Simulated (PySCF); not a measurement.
# ECD: `N#C[C@@H]1CCO[S@@]1=O`, C₄H₅NO₂S

Molfile (atoms numbered from 1):
```
C4H5NO2S
     RDKit          3D

 13 13  0  0  0  0  0  0  0  0999 V2000
    3.2346    0.3436    0.3167 N   0  0  0  0  0  0  0  0  0  0  0  0
    2.1100    0.1891    0.4599 C   0  0  0  0  0  0  0  0  0  0  0  0
    0.7098    0.0040    0.6408 C   0  0  2  0  0  0  0  0  0  0  0  0
   -0.0035   -0.7197   -0.4908 C   0  0  0  0  0  0  0  0  0  0  0  0
   -1.4873   -0.4567   -0.2339 C   0  0  0  0  0  0  0  0  0  0  0  0
   -1.6245    0.8412    0.3101 O   0  0  0  0  0  0  0  0  0  0  0  0
   -0.2181    1.6696    0.5901 S   0  0  0  0  0  4  0  0  0  0  0  0
    0.2329    2.3101   -0.6153 O   0  0  0  0  0  0  0  0  0  0  0  0
    0.4975   -0.4347    1.6189 H   0  0  0  0  0  0  0  0  0  0  0  0
    0.3015   -0.2720   -1.4398 H   0  0  0  0  0  0  0  0  0  0  0  0
    0.2147   -1.7875   -0.5160 H   0  0  0  0  0  0  0  0  0  0  0  0
   -1.8956   -1.1681    0.4951 H   0  0  0  0  0  0  0  0  0  0  0  0
   -2.0762   -0.5185   -1.1535 H   0  0  0  0  0  0  0  0  0  0  0  0
  1  2  3  0
  2  3  1  0
  3  4  1  0
  4  5  1  0
  5  6  1  0
  7  6  1  6
  7  8  2  0
  7  3  1  0
  3  9  1  1
  4 10  1  0
  4 11  1  0
  5 12  1  0
  5 13  1  0
M  END
```

Theory: TDDFT CAM-B3LYP/def2-SVPD circular dichroism and optical rotation, one conformer, gas phase in PySCF. Geometry: GFN2-xTB.

Q: What are the CIP labels of the stereocentres?

A: C3 S, S7 S.

Q: List the lowest 8 singlet excitations with oscillator and rotatory strengths.

A: Rotatory strengths R in 10⁻⁴⁰ esu² cm², velocity form and length form (origin at the centre of mass); f in length form.
| state | E (eV) | λ (nm) | f | R (velocity) | R (length) | main |
| --- | --- | --- | --- | --- | --- | --- |
| 1 | 5.66 | 219 | 0.049 | -14.1 | -12.5 | HOMO→LUMO 0.79, HOMO→LUMO+2 0.08 |
| 2 | 6.53 | 190 | 0.056 | +40.0 | +39.5 | HOMO→LUMO+2 0.40, HOMO→LUMO+1 0.35 |
| 3 | 7.06 | 175 | 0.024 | -8.8 | -8.5 | HOMO−1→LUMO 0.53, HOMO→LUMO+1 0.17 |
| 4 | 7.21 | 172 | 0.016 | +7.7 | +9.2 | HOMO−1→LUMO 0.31, HOMO−2→LUMO 0.10 |
| 5 | 7.33 | 169 | 0.017 | +17.0 | +15.7 | HOMO→LUMO+3 0.26, HOMO−3→LUMO 0.20 |
| 6 | 7.43 | 167 | 0.020 | -45.7 | -45.7 | HOMO→LUMO+3 0.22, HOMO→LUMO+2 0.16 |
| 7 | 7.46 | 166 | 0.021 | +25.2 | +24.3 | HOMO−2→LUMO 0.59, HOMO−3→LUMO 0.10 |
| 8 | 7.69 | 161 | 0.010 | +11.9 | +12.0 | HOMO→LUMO+4 0.38, HOMO→LUMO+1 0.17 |

Among the states computed, the strongest CD band (largest |R|) is state 6. The largest dissymmetry factor in size, g = 4R/(D+G), with D and G the electric and magnetic dipole strengths, is -0.026 for state 6 (velocity form, f = 0.020), among bands with |R| over 0.5. The mirror image has the same energies and oscillator strengths and all R with the opposite sign.

Timing: the PySCF run behind this (13 atoms in its input) needed 69 s (wall time) on one thread of Intel Xeon 6975P-C, with a peak memory of 0.99 GiB. The host was shared with other jobs, which can slow a run.
